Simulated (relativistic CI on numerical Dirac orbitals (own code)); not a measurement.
## Calculated levels, Cm87+

Computed by Dirac-Coulomb-Breit CI, separate exchange-only KLI orbitals for each configuration, model QED, unscaled Slater integrals (own radial code, finite nucleus).

Configurations in the expansion (outside the closed core 1s2): 2s2.2p5, 2s.2p6, 2s2.2p4.3s, 2s2.2p4.3p, 2p6.3s, 2s2.2p4.3d, 2p6.3p, 2p6.3d, 2s.2p5.3s, 2s.2p5.3p, 2s.2p5.3d, 2s2.2p4.4s, 2s2.2p4.4p, 2s2.2p4.4d, 2s2.2p4.4f, 2s2.2p3.3s2. Levels of other configurations are missing.

```tsv
No.	Configuration	Term	J	E (Ry)	%	Next component (%)	jj configuration (%)
41	2s.2p5.3p	2D	3/2	1469.10	59	20 4D	2s 2p3/2^3 3p1/2 (100)
42	2s2.2p4.4s	4P	5/2	1513.12	67	33 2D	2p3/2^2 4s (100)
43	2s2.2p4.4s	2P	3/2	1513.55	56	33 2D	2p3/2^2 4s (100)
44	2s2.2p4.3p	4D°	5/2	1514.30	54	32 4P°	2p1/2 2p3/2^3 3p3/2 (100)
45	2s2.2p4.3p	2P°	1/2	1514.70	38	28 4P°	2p1/2 2p3/2^3 3p3/2 (100)
46	2s2.2p4.3p	2D°	3/2	1514.87	54	22 4P°	2p1/2 2p3/2^3 3p3/2 (100)
47	2s2.2p4.3p	2F°	7/2	1515.31	67	33 4D°	2p1/2 2p3/2^3 3p3/2 (100)
48	2s2.2p4.3p	2P°	3/2	1516.22	36	28 4S°	2p1/2 2p3/2^3 3p3/2 (98)
49	2s2.2p4.3p	2D°	5/2	1516.69	68	14 2F°	2p1/2 2p3/2^3 3p3/2 (98)
50	2s2.2p4.4p	2D°	5/2	1519.52	36	26 4D°	2p3/2^2 4p1/2 (98)
51	2s2.2p4.4p	4P°	3/2	1519.58	30	25 2P°	2p3/2^2 4p1/2 (98)
52	2s2.2p4.4s	2S	1/2	1520.15	66	23 4P	2p3/2^2 4s (100)
53	2s2.2p4.3p	2P°	1/2	1522.72	86	8 4D°	2p1/2 2p3/2^3 3p3/2 (99)
54	2s2.2p4.4p	2P°	1/2	1526.39	73	19 4D°	2p3/2^2 4p1/2 (99)
55	2s2.2p4.3d	4D	1/2	1528.76	81	16 2P	2p1/2 2p3/2^3 3d3/2 (100)
56	2s2.2p4.3d	4F	3/2	1529.78	38	29 4D	2p1/2 2p3/2^3 3d3/2 (100)
57	2s2.2p4.3d	4F	5/2	1530.06	57	22 2F	2p1/2 2p3/2^3 3d3/2 (100)
58	2s2.2p4.3d	2G	7/2	1530.19	60	24 2F	2p1/2 2p3/2^3 3d3/2 (100)
59	2s2.2p4.3d	2P	1/2	1532.10	36	35 4P	2p1/2 2p3/2^3 3d3/2 (99)
60	2s2.2p4.3d	2F	5/2	1532.23	48	31 2D	2p1/2 2p3/2^3 3d3/2 (100)
61	2s2.2p4.3d	2D	3/2	1532.80	36	32 2P	2p1/2 2p3/2^3 3d3/2 (99)
62	2s2.2p4.3d	4D	7/2	1550.84	45	39 4F	2p1/2 2p3/2^3 3d5/2 (99)
63	2s2.2p4.3d	2G	9/2	1552.17	67	33 4F	2p1/2 2p3/2^3 3d5/2 (100)
64	2s2.2p4.3d	2P	3/2	1552.22	48	21 4P	2p1/2 2p3/2^3 3d5/2 (99)
65	2s2.2p4.3d	2F	5/2	1552.30	46	25 4P	2p1/2 2p3/2^3 3d5/2 (100)
66	2s2.2p4.3d	2D	5/2	1553.32	58	26 4P	2p1/2 2p3/2^3 3d5/2 (99)
67	2s2.2p4.3d	2F	7/2	1553.87	73	14 4F	2p1/2 2p3/2^3 3d5/2 (100)
68	2s2.2p4.3d	2D	3/2	1556.18	62	23 2P	2p1/2 2p3/2^3 3d5/2 (99)
69	2s2.2p4.3d	2P	1/2	1556.59	59	37 2S	2p1/2 2p3/2^3 3d5/2 (99)
70	2s.2p5.3p	4D	7/2	1561.17	99	1 2s2.2p4.3d 4D	2s 2p3/2^3 3p3/2 (99)
71	2s2.2p4.4p	4D°	7/2	1561.22	67	33 2F°	2p3/2^2 4p3/2 (100)
72	2s2.2p4.4p	2D°	5/2	1561.28	52	39 4P°	2p3/2^2 4p3/2 (100)
73	2s2.2p4.4p	2P°	1/2	1561.35	51	37 2S°	2p3/2^2 4p3/2 (100)
74	2s.2p5.3p	2P	3/2	1562.05	56	30 4S	2s 2p3/2^3 3p3/2 (99)
75	2s.2p5.3p	4P	5/2	1562.77	57	39 2D	2s 2p3/2^3 3p3/2 (99)
76	2s2.2p4.4p	2P°	3/2	1563.25	52	25 2D°	2p3/2^2 4p3/2 (100)
77	2s.2p5.3p	2P	1/2	1565.10	44	42 2S	2s 2p3/2^3 3p3/2 (97)
78	2s2.2p4.4d	2F	7/2	1566.90	39	29 2G	2p3/2^2 4d3/2 (100)
79	2s2.2p4.4d	4D	5/2	1566.96	30	29 2F	2p3/2^2 4d3/2 (99)
80	2s2.2p4.4d	4D	3/2	1567.00	29	28 2D	2p3/2^2 4d3/2 (100)
81	2s2.2p4.4d	4P	1/2	1567.17	52	23 2P	2p3/2^2 4d3/2 (97)
82	2s2.2p4.4p	2P°	3/2	1568.53	69	10 4D°	2p3/2^2 4p3/2 (100)
83	2s.2p5.3p	2D	5/2	1571.01	70	20 4D	2s 2p3/2^3 3p3/2 (99)
84	2s.2p5.3p	2P	3/2	1571.78	53	28 2D	2s 2p3/2^3 3p3/2 (99)
85	2s2.2p4.4d	2D	3/2	1573.83	72	15 4F	2p3/2^2 4d3/2 (98)
```

Energies count from the lowest computed level; ° marks odd parity. Filled j subshells are mostly left out of the jj labels.

The mean weight of the leading LS term, summed over parents, in these 45 levels is 55 %, and that of the leading jj configuration (from the same eigenvectors) 99 %, so jj coupling describes them better and the LS labels are nominal.

At this charge energies of transitions that change n are usually good to better than 1 %, and those within a shell (Δn = 0) to a few per cent.

LS names give the leading component of a level, which can be under half, so a name can repeat, a term be missing and a line seem to break the LS rules.

The calculation behind this needed 1.2 s of wall time on one thread (processor not recorded).
